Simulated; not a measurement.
U LXIX, configuration [Ar] 3d6.

All-electron calculation, non-relativistic Kohn-Sham, TPSS, spin-polarised, spherical densities, point nucleus; open shells are filled with parallel spins first (spin-orbit coupling, left out, can overturn this in heavy ions); meta-GGA in the generalised Kohn-Sham scheme; relativity is left out, which matters for an element this heavy. Program: a radial shooting solver on a logarithmic mesh with Libxc functionals.

Energy parts (eV):
part                       energy
total                  -570860.17
kinetic                 570824.86
electron-nucleus      -1206987.14
Hartree                  72131.65
exchange-correlation     -6829.54

Orbitals (lengths in bohr, moments of r in powers of bohr; r(90%) holds 90 % of the orbital's charge):
orbital  occ.  eigenvalue (eV)      <r^2>  r(90%)
1s up       1        -105380.0  0.0003606  0.0292
1s down     1        -105380.0  0.0003606  0.0292
2s up       1        -22178.49   0.005478   0.105
2s down     1        -22152.00   0.005471   0.105
2p up       3        -21640.62   0.004021  0.0929
2p down     3        -21621.35   0.004014  0.0928
3s up       1        -8674.189    0.03049   0.237
3s down     1        -8650.393    0.03058   0.237
3p up       3        -8439.295    0.02755   0.228
3p down     3        -8412.070    0.02765   0.229
3d up       5        -8036.466    0.02043   0.203
3d down     1        -7999.448    0.02053   0.203

The highest occupied level is 3d down at -7999.4 eV. Spin moment in Bohr magnetons: 4. The electron density at the nucleus is 5.598e+05 e/bohr^3. The density falls to 0.001 e/bohr^3 at r = 0.51 bohr. Summed over all electrons, <r^2> = 0.3852 bohr^2, which gives a Langevin (diamagnetic) susceptibility term of -0.305 x 10^-6 cm^3/mol. Virial ratio -V/T = 2.00006.

Time and hardware: the run behind this took 0.09 s on one thread (processor not recorded).
